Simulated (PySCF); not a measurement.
Species: ZnMe2(en), C4H14N2Zn (singlet state).
Cartesian coordinates in Å at the PBE0-D3(BJ)/def2-SVP level; atoms count from 1:
```
atom  x, y, z in Å
Zn1    0.9923   -0.0116    0.6992
C2     0.2967   -0.0495    2.5750
H3    -0.8094   -0.0174    2.6229
H4     0.6554    0.8040    3.1780
H5     0.6002   -0.9561    3.1287
C6     2.5278    0.0266   -0.5826
H7     2.2071    0.2334   -1.6225
H8     3.0762   -0.9325   -0.6152
H9     3.2811    0.7949   -0.3341
N10   -0.4961    1.4344   -0.2784
C11   -1.2594    0.6971   -1.2707
C12   -1.6410   -0.6747   -0.7349
N13   -0.4509   -1.4261   -0.3766
H14   -1.0894    1.7880    0.4702
H15   -0.0041    2.2249   -0.6878
H16   -2.1740    1.2205   -1.6083
H17   -0.6217    0.5690   -2.1611
H18   -2.2477   -0.5477    0.1770
H19   -2.2851   -1.1854   -1.4756
H20    0.0407   -1.7727   -1.1989
H21   -0.6694   -2.2236    0.2157
```

Method used: PySCF, delta-SCF UKS SCAN, pcX-2 on the ionised atom (unc-x2c-TZVPall on a metal), pcseg-1 elsewhere, spin-free X2C. The ground state was rerun for each ionised atom, in the same mixed basis as its hole state.

```json
{"ionised atom": "C2", "basis functions": "216", "E(ground) (Eh)": "-2062.84262", "E(ionised) (Eh)": "-2052.25432"}
{"ionised atom": "C11", "basis functions": "216", "E(ground) (Eh)": "-2062.84402", "E(ionised) (Eh)": "-2052.10835"}
{"ionised atom": "N10", "basis functions": "216", "E(ground) (Eh)": "-2062.85323", "E(ionised) (Eh)": "-2047.94313"}
```

Q: Turn these total energies into binding energies.

A: E(ionised) − E(ground), at 27.2114 eV a hartree:

```tsv
atom	environment	difference (Eh)	binding energy (eV)
C2	carbon bonded to Zn and 3 H	10.58830	288.12
C11	carbon bonded to C, N and 2 H	10.73567	292.13
N10	nitrogen bonded to C, Zn and 2 H	14.91010	405.72
```

Q: How much do the ground-state energies differ, and what would follow from using one of them for all holes?

A: They run from -2062.8532 Eh (core basis on N10) to -2062.8426 Eh (on C2), 0.0106 Eh or 0.29 eV apart, though the state is the same; only basis and grid differ. Pairing the ion of C2 with the ground state of N10 would put its binding energy 0.29 eV too high.

Only 1s holes are shown. Topologically equivalent atoms share the value of their first member; where this conformer doesn't relate them by symmetry, their own values could differ. Isolated species at its PBE0-D3(BJ)/def2-SVP geometry, gas phase. Metal 2p energies of this one-determinant scheme are less reliable than its 1s energies.

Hardware: 2 threads of an AMD EPYC 9R45 (shared host). Cost: 26 s wall, 75 s CPU, 1.0 GiB resident at most.
